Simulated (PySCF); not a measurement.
Job file and geometry (Å, from GFN2-xTB) of an NMR shielding run on SMILES C#[C][Ge@@H]([NH2])[O]CC(N)=O, C₄H₈GeN₂O₂, PySCF 2.14.0, density-fitted response routines, GIAO PBE0/pcSseg-1 NMR shielding, non-relativistic, gas phase; density fitting, a coarse starting grid and PySCF grid level 2 are the driver's defaults:

```
$ OMP_NUM_THREADS=1 python probes_run.py task.json out

{"job": {"kind": "nmr", "xc": "PBE0", "basis": "pcSseg-1"}, "charge": 0, "multiplicity": 1}
C     -2.622681    -0.012405     1.707806
C     -2.005363    -0.309684     0.720337
Ge    -1.010908    -0.681075    -0.886230
N     -1.916247    -0.281846    -2.405955
O      0.252227     0.565442    -1.121441
C      1.314815     0.875922    -0.298275
C      1.567475    -0.169765     0.772813
N      2.654467     0.037731     1.538790
O      0.832985    -1.122413     0.920315
H     -3.159295     0.220783     2.583924
H     -0.600156    -2.116667    -1.022172
H     -2.818202    -0.709776    -2.547096
H     -1.977965     0.695816    -2.647145
H      2.222508     0.975685    -0.911249
H      1.134291     1.836692     0.208765
H      2.864710    -0.618991     2.272543
H      3.260340     0.826582     1.403284
```

Problem. Write the output of this run.

Solution. 
```
coarse grid: 68512 points
cycle   1  E = -2492.8875116493  dE =  8.009e-01  |g| = 1.421e+00  |ddm| = 4.078e+00
cycle   2  E = -2492.2795357780  dE =  6.080e-01  |g| = 2.270e+00  |ddm| = 2.822e+00
cycle   3  E = -2493.1404755096  dE = -8.609e-01  |g| = 4.524e-01  |ddm| = 2.127e+00
cycle   4  E = -2493.1746994353  dE = -3.422e-02  |g| = 1.243e-01  |ddm| = 3.603e-01
cycle   5  E = -2493.1766193927  dE = -1.920e-03  |g| = 5.696e-02  |ddm| = 1.143e-01
cycle   6  E = -2493.1772668627  dE = -6.475e-04  |g| = 1.419e-02  |ddm| = 4.947e-02
cycle   7  E = -2493.1773032456  dE = -3.638e-05  |g| = 6.569e-03  |ddm| = 1.237e-02
cycle   8  E = -2493.1773130440  dE = -9.798e-06  |g| = 1.344e-03  |ddm| = 5.130e-03
final grid: 145248 points
cycle   9  E = -2493.1773127149  dE =  7.819e-07  |g| = 2.412e-03  |ddm| = 3.892e-03
cycle  10  E = -2493.1773081908  dE =  4.524e-06  |g| = 5.000e-03  |ddm| = 5.372e-03
cycle  11  E = -2493.1773139731  dE = -5.782e-06  |g| = 4.996e-04  |ddm| = 3.580e-03
cycle  12  E = -2493.1773140238  dE = -5.071e-08  |g| = 6.598e-05  |ddm| = 3.731e-04
cycle  13  E = -2493.1773140247  dE = -8.649e-10  |g| = 1.376e-05  |ddm| = 5.879e-05
converged SCF energy = -2493.1773140247

GIAO shielding tensors (ppm)
atom      isotropic    diamagn.    paramagn.     s11        s22        s33       span
  0 C       91.955     261.025    -169.070      7.915     17.420    250.530    242.615
  1 C       92.759     272.637    -179.878    -12.487     -2.267    293.032    305.519
  2 Ge    1371.286    2752.193   -1380.907   1307.849   1395.889   1410.121    102.272
  3 N      247.054     316.658     -69.604    204.039    264.717    272.407     68.369
  4 O      319.970     402.101     -82.130    281.323    292.521    386.067    104.744
  5 C      121.555     244.715    -123.160     99.223    100.509    164.933     65.710
  6 C        9.321     251.902    -242.581    -77.259     10.306     94.916    172.175
  7 N      161.326     322.407    -161.081     68.379    168.244    247.353    178.974
  8 O      -64.953     405.670    -470.624   -349.931   -181.696    336.767    686.698
  9 H       30.111      34.227      -4.116     24.736     25.042     40.555     15.820
 10 H       25.815      27.477      -1.661     18.366     21.623     37.457     19.091
 11 H       31.888      28.373       3.515     23.958     27.117     44.588     20.630
 12 H       31.401      30.986       0.415     23.371     28.205     42.628     19.257
 13 H       27.186      29.028      -1.842     21.560     26.595     33.404     11.844
 14 H       27.153      30.618      -3.465     22.110     26.159     33.190     11.080
 15 H       26.834      30.008      -3.174     22.132     22.887     35.483     13.351
 16 H       27.105      30.682      -3.577     22.256     25.871     33.188     10.932
```

Relativistic effects, spin–orbit coupling among them, are left out; they matter for Ge and for the light atoms bonded to it.

Size and cost of the density-fitted run: 217 basis functions, 84 s wall time on 1 thread of an Arm Neoverse N1, shared host; peak memory 0.9 GiB.
